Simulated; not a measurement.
CH3F3Hf, SMILES `[CH3][Hf]([F])([F])[F]`. The species carries charge 0 and has multiplicity 1. Hf takes the def2 core potential.

Cartesian coordinates in Å:
```
C -0.7935 0.0571 0.8317
Hf 0.7246 -0.0522 -0.7592
F 0.2459 -1.5353 -1.8488
F 0.6312 1.5998 -1.6965
F 2.3952 -0.3000 0.1146
H -0.8146 -0.8636 1.4253
H -1.7963 0.2060 0.4160
H -0.5925 0.8881 1.5170
```

(1) What are the harmonic wavenumbers in cm⁻¹ at PBE0-D4/def2-TZVP (finite differences of forces, unscaled)? (Estimate.)

(2) Is this a minimum?

(3) Give the ideal-gas thermochemistry at 298.15 K and 1 bar (rigid rotor, harmonic oscillator; point group C3v, symmetry number 3).

(4) And at 400, 500, 600, 800 and 1000 K?

(5) Rotational constants (cm⁻¹)?

Answers

(1) The program gave: 79, 142, 142, 150, 161, 161, 515, 538, 538, 652, 652, 660, 1195, 1418, 1418, 3023, 3109, 3110.

(2) Yes, all 18 modes are real.

(3) Zero-point energy 105.7 kJ/mol; H(298) − E = 128.7 kJ/mol; entropy 366.9 J/(mol·K), of which translation 177.7, rotation 105.0, vibration 84.2; G(298) − E = 19.3 kJ/mol. Modes under 100 cm⁻¹ are hindered rotations or soft bends, so the harmonic entropy is rough.

(4) 
```tsv
T (K)	H − E (kJ/mol)	S (J/mol/K)	G − E (kJ/mol)
400	140.5	400.9	-19.8
500	153.1	429.0	-61.3
600	166.5	453.3	-105.5
800	195.0	494.2	-200.4
1000	225.1	527.8	-302.7
```

(5) 0.08814, 0.08813, 0.08728.

Wall-clock times of runs on this molecule (8 atoms): PBE0-D4/def2-TZVP relaxation, 16 s; PBE0-D4/def2-TZVP vibrational analysis, 71 s. They ran on 4 threads of Arm Neoverse V2. The hosts were shared, so the times are rough. The program was a development build.
